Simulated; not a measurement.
All-electron atom: Fm LXXXVI in [Ne] 3s2 3p3. Method: Dirac Kohn-Sham, LB94 model potential, spin-unpolarised, spherical densities, finite nucleus; open shells fill j = l - 1/2 first; Fermi nuclear charge, rms radius 5.89 fm (estimated from 0.836 A^(1/3) + 0.57 fm); computed with a radial shooting solver on a logarithmic mesh with Libxc functionals.

Spin-orbit splittings of the eigenvalues, e(l+1/2) - e(l-1/2), with zeta = 2 splitting/(2l+1) and mean radii in bohr:

shell  occ.  splitting (eV)  zeta (eV)  <r> j=l-1/2  <r> j=l+1/2
2p        6            5999       3999      0.03904      0.05012
3p        3            1638       1092       0.1126       0.1296

Time and hardware: the calculation behind this took 0.09 s on one thread (processor not recorded).
